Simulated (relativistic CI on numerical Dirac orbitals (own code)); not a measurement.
One change at a time: Rf LXXVII

Base calculation: Dirac-Coulomb-Breit CI, separate exchange-only KLI orbitals for each configuration, QED by a radiative potential, unscaled Slater integrals.

Configuration list (outside the closed core [Ne] 3s2): 3p6 3d10, 3p6 3d9 4s, 3p6 3d9 4p, 3p6 3d9 4d, 3p5 3d10 4s, 3p6 3d9 4f, 3p6 3d8 4s2, 3p5 3d10 4p, 3p6 3d8 4s 4p, 3p5 3d10 4d, 3p6 3d8 4s 4d, 3p6 3d9 5s, 3p6 3d8 4p2, 3p5 3d9 4s2, 3p5 3d10 4f, 3p6 3d9 5p. Levels of other configurations are missing.

The lowest level and the first level of each name with at least 55 % of one term (blank where a level has no safe partner in the second run):

```csv
Level,Base (eV),Shift (eV)
3p6 3d10 1S_0,0.00,0.00
3p6 3d9 4s 3D_3,3472.56,+910.92
3p6 3d9 4s 1D_2,3475.96,
3p6 3d9 4s 3D_1,3809.22,+574.26
3p6 3d9 4s 3D_2,3811.02,
3p6 3d9 4p 3F°_2,3989.76,+527.70
3p6 3d9 4p 3F°_4,4298.60,+218.86
3p6 3d9 4p 1P°_1,4302.00,+224.50
3p6 3d9 4p 3D°_3,4307.13,
3p5 3d10 4s 3P°_2,4427.72,+517.74
3p5 3d10 4s 1P°_1,4434.04,
3p6 3d9 4p 3P°_0,4630.93,-119.21
3p6 3d9 4d 1P_1,4668.25,+75.16
3p6 3d9 4d 3G_5,4670.54,+71.93
3p6 3d9 4d 3D_3,4677.65,+68.45
3p6 3d9 4d 3F_4,4680.62,
3p6 3d9 4d 3P_0,4724.40,+19.01
3p6 3d9 4d 3G_3,4883.87,
3p6 3d9 4d 3F_2,4894.13,-141.36
3p6 3d9 4f 3P°_0,4912.91,+70.15
3p6 3d9 4f 3P°_1,4919.24,+63.82
3p6 3d9 4d 1S_0,4942.84,-101.92
```

At this charge energies of transitions that change n are usually good to better than 1 %, and those within a shell (Δn = 0) to a few per cent.

Problem. One thing was changed in a second run, which moved the levels as shown. Which?
A. Breit term removed
B. configuration mixing switched off
C. non-relativistic limit
D. QED terms removed

Solution. C. Non-relativistic limit. Without relativity the fine structure collapses and s electrons lose their extra binding.

LS names give the leading component of a level, which can be under half, so a name can repeat, a term be missing and a line seem to break the LS rules.

Run times: of two timed runs behind this, the shorter took 0.46 s of wall time and the longer 1.1 s, on one thread (processor not recorded).
